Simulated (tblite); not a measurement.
Species: C5H8F3OP.
Atom-mapped SMILES: `[CH3:1][P@@:2]1(=[O:3])[CH2:4][CH2:5][C@H:6]1[C:7]([F:8])([F:9])[F:10]` (hydrogens: H11, H12, H13 on C1; H14, H15 on C4; H16, H17 on C5; H18 on C6)

Computed with GFN2-xTB (tblite), gas phase: L-BFGS steps from a force-field or distance-geometry start until the largest atomic force falls under 0.01 eV/Å.

Step 56: E = -969.3142 eV
```
atom  x, y, z in Å  |  force x, y, z in eV/Å
C1      1.7430   -1.2147   -0.3735    0.003   0.000  -0.024
P2      0.8019   -0.2875    0.8970    0.001  -0.013  -0.006
O3      1.0089   -0.7672    2.2618   -0.001   0.003   0.025
C4      0.7897    1.5402    0.5490    0.017  -0.043   0.012
C5     -0.5652    1.4229   -0.1719    0.000  -0.002   0.015
C6     -0.9719    0.0420    0.3754   -0.017   0.012   0.017
C7     -1.7187   -0.8477   -0.5727   -0.004   0.021  -0.014
F8     -2.9251   -0.3426   -0.8913   -0.004  -0.020  -0.006
F9     -1.9377   -2.0729   -0.0755    0.056   0.029  -0.010
F10    -1.0747   -1.0214   -1.7412   -0.011  -0.008  -0.014
H11     2.4020   -1.8880    0.1706   -0.012   0.019   0.001
H12     1.0845   -1.7934   -1.0145   -0.004  -0.012   0.009
H13     2.3312   -0.5374   -0.9862   -0.018   0.018  -0.013
H14     1.5961    1.9740   -0.0365   -0.011   0.003   0.018
H15     0.7048    2.0736    1.4962    0.028   0.011  -0.024
H16    -1.2712    2.2162    0.0662   -0.016   0.014  -0.002
H17    -0.4389    1.3890   -1.2538    0.022  -0.044   0.004
H18    -1.5674    0.1215    1.2895   -0.030   0.013   0.012
```

Step 57: E = -969.3148 eV
```
atom  x, y, z in Å  |  force x, y, z in eV/Å
C1      1.7419   -1.2218   -0.3696   -0.011   0.011  -0.010
P2      0.8021   -0.2867    0.8963   -0.016   0.025  -0.010
O3      1.0063   -0.7578    2.2642    0.011  -0.015   0.036
C4      0.7913    1.5407    0.5433    0.014  -0.046   0.017
C5     -0.5694    1.4269   -0.1673    0.005  -0.027   0.029
C6     -0.9722    0.0426    0.3764   -0.023   0.016   0.011
C7     -1.7134   -0.8454   -0.5770   -0.014   0.032  -0.016
F8     -2.9246   -0.3480   -0.8888   -0.014  -0.017  -0.006
F9     -1.9206   -2.0764   -0.0906    0.050   0.008   0.008
F10    -1.0713   -1.0041   -1.7476    0.010  -0.009  -0.045
H11     2.4025   -1.8900    0.1780   -0.005   0.012   0.002
H12     1.0805   -1.8052   -1.0029    0.000  -0.016   0.000
H13     2.3272   -0.5478   -0.9885   -0.018   0.015  -0.018
H14     1.5945    1.9715   -0.0480   -0.007   0.006   0.012
H15     0.7132    2.0763    1.4897    0.036   0.010  -0.016
H16    -1.2730    2.2183    0.0821   -0.021   0.019  -0.004
H17    -0.4525    1.3990   -1.2502    0.020  -0.044  -0.002
H18    -1.5714    0.1144    1.2889   -0.017   0.022   0.012
```

Task: Estimate the geometry and energy of step 58. (The exact step hangs on the optimiser's Hessian estimate; all steps are aligned on step 57, rigid shifts and turns removed.)

Result: E = -969.3155 eV, largest force 0.059 eV/Å
```
atom  x, y, z in Å  |  force x, y, z in eV/Å
C1      1.7404   -1.2313   -0.3639   -0.028   0.021   0.004
P2      0.8020   -0.2852    0.8953   -0.030   0.051   0.000
O3      1.0026   -0.7452    2.2675    0.021  -0.029   0.030
C4      0.7939    1.5410    0.5360    0.001  -0.027   0.017
C5     -0.5750    1.4323   -0.1602    0.006  -0.036   0.029
C6     -0.9731    0.0436    0.3773   -0.027   0.016   0.002
C7     -1.7067   -0.8419   -0.5840   -0.020   0.023  -0.022
F8     -2.9258   -0.3565   -0.8840   -0.010  -0.021  -0.009
F9     -1.8950   -2.0815   -0.1117    0.043   0.004   0.016
F10    -1.0681   -0.9798   -1.7591    0.016  -0.001  -0.046
H11     2.4035   -1.8923    0.1894    0.002   0.008   0.001
H12     1.0754   -1.8230   -0.9858    0.007  -0.015  -0.008
H13     2.3219   -0.5627   -0.9923   -0.025   0.006  -0.019
H14     1.5926    1.9687   -0.0639   -0.008  -0.001   0.007
H15     0.7262    2.0807    1.4805    0.043   0.005  -0.005
H16    -1.2761    2.2219    0.1043   -0.007   0.008  -0.010
H17    -0.4706    1.4132   -1.2450    0.016  -0.042   0.009
H18    -1.5770    0.1045    1.2880    0.000   0.031   0.005
```

The energy changes by -0.0007 eV. The first-order estimate −F·Δx gives -0.0010 eV and the mean of the old and new forces, exact on a quadratic surface, -0.0007 eV. The step makes an angle of 85° with the force vector and moves no atom by more than 0.034 Å.

The cost below is that of the whole relaxation. The run took 0.84 s wall on one thread of an Arm Neoverse V2, no GPU, shared host with 96 logical CPUs at a one-minute load of 21.
